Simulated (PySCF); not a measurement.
Species: SiH(NMeEt)3, C₉H₂₅N₃Si.
InChI=1S/C9H25N3Si/c1-7-10(4)13(11(5)8-2)12(6)9-3/h13H,7-9H2,1-6H3

The closed-shell ground state was solved at several levels (PySCF, density fitting, gas phase, non-relativistic). Isolated species at its PBE0-D3(BJ)/def2-SVP geometry (one conformer only).

```csv
level,basis functions,HOMO (eV),LUMO (eV),gap (eV),dipole (D)
B3LYP/pcSseg-1,353,-5.62,0.83,6.45,0.68
PBE0/pcSseg-1,353,-5.83,1.13,6.96,0.69
```

Problem. Estimate the row for CAM-B3LYP/def2-SVPD, a basis of 464 functions; the other rows only guide the guess.

Solution. HOMO -7.21 eV, LUMO 1.21 eV, gap 8.42 eV, dipole 0.53 D.

Problem. Over all these levels, which gives the widest orbital gap and which the narrowest?

Solution. CAM-B3LYP/def2-SVPD (range-separated hybrid) has the widest, 8.42 eV, and B3LYP/pcSseg-1 (global hybrid, 20 % exact exchange) the narrowest, 6.45 eV. Functional and basis both differ between the two, so the spread mixes both effects.

Problem. How far do the dipole and the HOMO energy spread over the levels?

Solution. The dipole runs from 0.53 to 0.69 D (mean 0.63 D) and the HOMO from -7.21 to -5.62 eV.

Wall-clock times with 38 atoms in the input: B3LYP/pcSseg-1 NMR shielding, 68 s; PBE0/pcSseg-1 NMR shielding, 91 s; TDDFT CAM-B3LYP/def2-SVPD, 3.4 min. They ran on 2 threads of AMD EPYC 9R45. The times give a sense of scale, and aren't a controlled comparison. The hosts were shared with other jobs.
